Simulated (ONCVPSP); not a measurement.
PBEsol ONCV dataset for uranium (U), scalar-relativistic all-electron reference.

```json
{
 "Element": "uranium",
 "Generator": "ONCVPSP 4.0.1",
 "Type": "optimised norm-conserving Vanderbilt (ONCV)",
 "Functional": "PBEsol",
 "Relativity": "scalar-relativistic",
 "Frozen core": "[Xe] 4f14",
 "Valence charge": "24",
 "Reference configuration": "5d10 5f3 6s2 6p6 6d1 (charge +2)",
 "Partial waves": "6s: rc 1.80 bohr, ncon 4, nbas 8, qcut 4.7 1/bohr, 2 projectors, debl 1.1 Ha; 6p: rc 2.60 bohr, ncon 3, nbas 7, qcut 6.5 1/bohr, 2 projectors, debl 0.7 Ha; 5d+6d: rc 1.20 bohr, ncon 4, nbas 9, qcut 10.3 1/bohr, 2 projectors; 5f: rc 1.75 bohr, ncon 3, nbas 7, qcut 10.3 1/bohr, 2 projectors, debl 2.5 Ha",
 "Local potential": "polynomial inside 0.95 bohr (lpopt 5, dvloc0 0 Ha)",
 "Core correction": "Teter function fitted to the true core (icmod 2), fcfact 0.45"
}
```

In the s channel the program set the typed energies aside and used -2.243, 0.250 Ha. In the p channel the program set the typed energies aside and used -1.334, 0.250 Ha.

* Cutoffs needed: 43 Ha and 52 Ha (the cutoffs (Ha) at which the residual kinetic energy of the hardest occupied pseudo-wave falls to 1 and 0.1 mHa per electron)
* Ghost test: ghosts flagged at negative energy: s at -480.7 eV, p at -220.4 eV; GHOST(+) flagged for s at 138.5 eV; a true bound ghost makes a file unfit for plane-wave use
* Largest excitation error: +10.0 meV (all-electron minus pseudo) for 5d10 5f3 6s2 6p6 6d1 7s2, out of 4 test configurations
* rms error of d²Exc/dni dnj: 3.51 mHa without and 0.96 mHa with the model core

Cost: the ONCVPSP run behind this took 11 s on one thread (processor not recorded).
